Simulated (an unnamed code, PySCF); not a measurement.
Process, species as SMILES: [CH2][SiH](Cl)Cl -> [CH2-][SiH](Cl)Cl (an electron is taken up)
Structures are relaxed separately at B3LYP-D3(BJ)/def2-TZVP in the unnamed code, one conformer each, not searched for the lowest.

Property: adiabatic electron affinity (electronic energy difference), positive where the reaction releases energy, in eV. Valence correlation only, unless marked. Open shells are spin-unrestricted. No spin-orbit coupling. Non-relativistic. Anions need diffuse functions: aug- sets have them; def2-D sets add few; the other sets have none. Basis-set limits of correlation are two-point, X^-3; Hartree-Fock from the larger set. [CCSD(T)-MP2]/basis is that difference in the basis named.

```csv
level,program,adiabatic electron affinity (eV),minus last row
HF/def2-TZVPD,PySCF,0.44,-1.57
HF/aug-cc-pV(Q+d)Z,unnamed code,0.45,-1.56
r2SCAN/def2-TZVPD,unnamed code,1.78,-0.23
B3LYP-D3(BJ)/def2-TZVPD,unnamed code + dftd3,1.96,-0.05
PBE0-D3(BJ)/def2-TZVPD,unnamed code + dftd3,1.83,-0.18
PBE0-D4/def2-TZVP,unnamed code + dftd4,1.76,-0.25
r2SCANh/def2-TZVPD,unnamed code,1.74,-0.27
HSE06-D4/def2-TZVPD,unnamed code + dftd4,1.86,-0.15
LC-wPBE/def2-TZVPD,unnamed code,1.80,-0.21
PBE-QIDH/def2-TZVPD,unnamed code,1.83,-0.18
MP2/cc-pwCVTZ,unnamed code,1.79,-0.22
RI-MP2/aug-cc-pV(T+d)Z,unnamed code,2.03,0.02
CCSD/6-31G,unnamed code,1.67,-0.34
CCSD(T)/cc-pVTZ,unnamed code,1.71,-0.30
"RI-MP2/CBS(aug-cc-pV(T+d)Z,aug-cc-pV(Q+d)Z)+[CCSD(T)-MP2]/aug-cc-pV(T+d)Z",unnamed code,2.01,0.00
```
